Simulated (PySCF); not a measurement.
Structure problem from calculated spectra and properties.

Formula: C2H8OSi.

| Item | Value |
| --- | --- |
| 13C NMR | chemical shifts (computed TMS as zero) by class: 54.0 (1 C), -3.6 (1 C) ppm [GIAO PBE0/pcSseg-1] |
| Rotational structure | rotational constants A, B, C: 17.054, 3.053, 2.764 GHz [PBE0-D3(BJ)/def2-SVP] |
| 1H NMR | chemical shifts (computed TMS as zero) by class: 4.78 (2 H), 3.60 (3 H), 0.29 (3 H) ppm [GIAO PBE0/pcSseg-1] |
| UV, first state | lowest singlet excitation: 7.42 eV (167 nm, f = 0.004) [TDDFT wB97X-D/def2-SVPD] |
| UV, strongest line | among the 10 lowest singlet transitions: S9 at 9.27 eV (134 nm, f = 0.142) [TDDFT wB97X-D/def2-SVPD] |
| XPS | Si2p3/2 107.0, C1s 290.3, C1s 292.3, O1s 537.9, Si1s 1846.9 eV [ΔSCF SCAN, pcX-2 on the ionised atom, pcseg-1 elsewhere, spin-free X2C, 2p3/2 from a spin–orbit splitting computed afterwards within the 2p shell] |

Gas-phase values; electronic properties from PySCF, density fitting. Levels stand in brackets. Isolated species at its PBE0-D3(BJ)/def2-SVP geometry (one conformer only). Each NMR value is the plain mean over a class of atoms that symmetry, rotation or inversion makes alike.

**Question.** What is the compound? Reason from the data.

**Answer.** 2 carbons fall into 2 classes; from least to most shielded: carbon bonded to O and 3 H (54.0 ppm), carbon bonded to Si and 3 H (-3.6 ppm). Hydrogen classes from least to most shielded: 2 H on a silicon bonded to C, O and 2 H (4.78 ppm), 3 H on a carbon bonded to O and 3 H (3.60 ppm), 3 H on a carbon bonded to Si and 3 H (0.29 ppm, a mean of values up to 0.7 ppm apart in this geometry). The core levels belong to: Si2p3/2 107.0 eV, silicon bonded to C, O and 2 H; C1s 290.3 eV, carbon bonded to Si and 3 H; C1s 292.3 eV, carbon bonded to O and 3 H; O1s 537.9 eV, oxygen bonded to C and Si; Si1s 1846.9 eV, silicon bonded to C, O and 2 H. By its constants the optimised geometry is an asymmetric top. Structure: `[H][Si]([H])(C)OC` (SiH2Me(OMe)). Computed isomers that give other values at the same levels: `CCO[SiH3]` (13C chemical shifts (computed TMS as zero) by class: 63.7 (1 C), 20.1 (1 C) ppm); `C[SiH](C)O` (core binding energies: Si2p3/2 106.8, C1s 290.1 (×2), O1s 538.2, Si1s 1846.7 eV); `OCC[SiH3]` (core binding energies: Si2p3/2 106.6, C1s 290.4, C1s 292.3, O1s 538.8, Si1s 1846.3 eV). The assignments are read from this structure; whether some other isomer fits the data as well wasn't checked.

Time and hardware: 7 timed runs behind this (inputs of 12 atoms) took 6.2 to 70 s of wall time each (median 30 s), on one thread of Arm Neoverse N1 (where recorded). Among them: PBE0/pcSseg-1 NMR shielding (2 runs), 6.2 to 19 s each; PBE0-D3(BJ)/def2-SVP geometry optimisation, 33 s; TDDFT wB97X-D/def2-SVPD, 70 s. This isn't a like-for-like benchmark. Some hosts were shared with other jobs, which can slow a run.
